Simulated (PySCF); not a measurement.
# Two-component Hartree-Fock for No(93+) (nobelium, charge +93)

Start: [He] 2s2 2p5; 2p1/2 filled at m_j = -1/2, +1/2; 2p3/2 filled at m_j = -1/2, +1/2, +3/2. Calculated with PySCF 2.14 in an even-tempered Gaussian basis (16 s from 100 bohr⁻², ratio 2.4; 14 p from 130 bohr⁻², ratio 2.4; 5 d from 430 bohr⁻², ratio 2.6; 4 f from 650 bohr⁻², ratio 2.6): generalised Hartree-Fock with the X2C-1e Hamiltonian and a Gaussian nucleus; one run each with spin-orbit coupling (SO) switched off, then screened by Boettger's factors.

| spinor shell | electrons | ε, spin-free (eV) | ε, screened SO (eV) | weight of nominal j (screened SO) | rms radius, screened SO (bohr) |
| --- | --- | --- | --- | --- | --- |
| 1s1/2 | 2 | -161423.6 | -161262.8 | 1.000 | 0.0129 |
| 2s1/2 | 2 | -39725.7 | -39680.4 | 1.000 | 0.0516 |
| 2p1/2 | 2 | -33878.4 | -38945.7 | 1.000 | 0.0426 |
| 2p3/2 | 3 | -33878.4 | -32234.4 | 1.000 | 0.0530 |

```json
{"quantity": "E (hartree)", "spin-free": "-21878.72933", "screened SO": "-22075.71687"}
{"quantity": "M_J", "spin-free": "3/2", "screened SO": "3/2"}
{"quantity": "⟨J²⟩", "spin-free": "3.750", "screened SO": "3.750"}
{"quantity": "⟨L²⟩", "spin-free": "2.000", "screened SO": "2.122"}
{"quantity": "⟨S²⟩", "spin-free": "0.750", "screened SO": "0.872"}
```

Each row is a mean over spinors that exchange with the open shell spreads, by up to 100.18 eV (2s1/2).

Breit and QED terms are absent; they matter most for the inner s and p1/2 levels.

Densities and radii are taken from the X2C orbitals without a picture-change correction, which distorts them close to the nucleus.

Without spin-orbit coupling the j labels of p, d and f shells carry no meaning; the spin-free column gives the mean over the occupied spinors of each nl shell.

Cost: of two timed runs behind this, the shorter needed 6.7 s of wall time and the longer 6.8 s, on one thread of AMD EPYC 7R43. The hosts were shared with other jobs. Work shared with other runs, such as the integrals, isn't counted.
